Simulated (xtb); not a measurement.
xtb input (GFN1-xTB):

```bash
xtb mol.xyz --gfn 1 --sp --chrg 0 --uhf 0
```
mol.xyz:
```
5

Ca     0.00000000     0.00000000     0.00000000
O      0.00000000     0.00000000     2.03878289
O     -0.00000000    -0.00000000    -2.03878289
H      0.00000000     0.00000000     2.99386893
H     -0.00000000    -0.00000000    -2.99386893
```

End of the output:

```
         :::::::::::::::::::::::::::::::::::::::::::::::::::::
         ::                     SUMMARY                     ::
         :::::::::::::::::::::::::::::::::::::::::::::::::::::
         :: total energy             -11.149051464363 Eh    ::
         :: gradient norm              0.033831737045 Eh/a0 ::
         :: HOMO-LUMO gap              2.898656703529 eV    ::
         ::.................................................::
         :: SCC energy               -11.195819685878 Eh    ::
         :: -> electrostatic           0.177657610059 Eh    ::
         :: repulsion energy           0.047468305432 Eh    ::
         :: dispersion energy         -0.000700083917 Eh    ::
         :: halogen bond corr.         0.000000000000 Eh    ::
         :: add. restraining           0.000000000000 Eh    ::
         :: total charge               0.000000000000 e     ::
         :::::::::::::::::::::::::::::::::::::::::::::::::::::

           -------------------------------------------------
          |                Property Printout                |
           -------------------------------------------------

    * Orbital Energies and Occupations

         #    Occupation            Energy/Eh            Energy/eV
      -------------------------------------------------------------
         1        2.0000           -0.6450838             -17.5536
         2        2.0000           -0.6431446             -17.5009
         3        2.0000           -0.4920760             -13.3901
         4        2.0000           -0.4701297             -12.7929
         5        2.0000           -0.4126706             -11.2293
         6        2.0000           -0.4126706             -11.2293
         7        2.0000           -0.3937798             -10.7153
         8        2.0000           -0.3937798             -10.7153 (HOMO)
         9                         -0.2872561              -7.8166 (LUMO)
        10                         -0.1306864              -3.5562
Note: The following floating-point exceptions are signalling: IEEE_DENORMAL
normal termination of xtb
        11                         -0.1306864              -3.5562
        12                         -0.0744998              -2.0272
        13                         -0.0744998              -2.0272
        14                         -0.0700791              -1.9069
        15                         -0.0305190              -0.8305
        16                         -0.0190335              -0.5179
        17                         -0.0190335              -0.5179
        18                          0.2179344               5.9303
        19                          0.4061689              11.0524
       ...                                ...                  ...
        21                          0.6940131              18.8851
      -------------------------------------------------------------
                  HL-Gap            0.1065237 Eh            2.8987 eV
             Fermi-level           -0.3405179 Eh           -9.2660 eV

  Mulliken/CM5 charges         n(s)   n(p)   n(d)
     1Ca    0.90043  1.27241   0.162  0.231  0.706
     2O    -0.74209 -1.09779   1.696  5.047  0.000
     3O    -0.74209 -1.09779   1.696  5.047  0.000
     4H     0.29188  0.46158   0.708  0.000  0.000
     5H     0.29188  0.46158   0.708  0.000  0.000

Wiberg/Mayer (AO) data.
largest (>0.10) Wiberg bond orders for each atom

 ---------------------------------------------------------------------------
     #   Z sym  total        # sym  WBO       # sym  WBO       # sym  WBO
 ---------------------------------------------------------------------------
     1  20 Ca   1.940 --     2 O    0.956     3 O    0.956
     2   8 O    1.899 --     1 Ca   0.956     4 H    0.905
     3   8 O    1.899 --     1 Ca   0.956     5 H    0.905
     4   1 H    0.920 --     2 O    0.905
     5   1 H    0.920 --     3 O    0.905
 ---------------------------------------------------------------------------

Topologies differ in total number of bonds
Writing topology from bond orders to xtbtopo.mol

 dipole moment from electron density (au)
     X       Y       Z
   0.0000  -0.0000   0.0000  total (Debye):    0.000

           -------------------------------------------------
          | TOTAL ENERGY              -11.149051464363 Eh   |
          | GRADIENT NORM               0.033831737045 Eh/α |
          | HOMO-LUMO GAP               2.898656703529 eV   |
           -------------------------------------------------

------------------------------------------------------------------------
------------------------------------------------------------------------
 total:
 SCF:
```
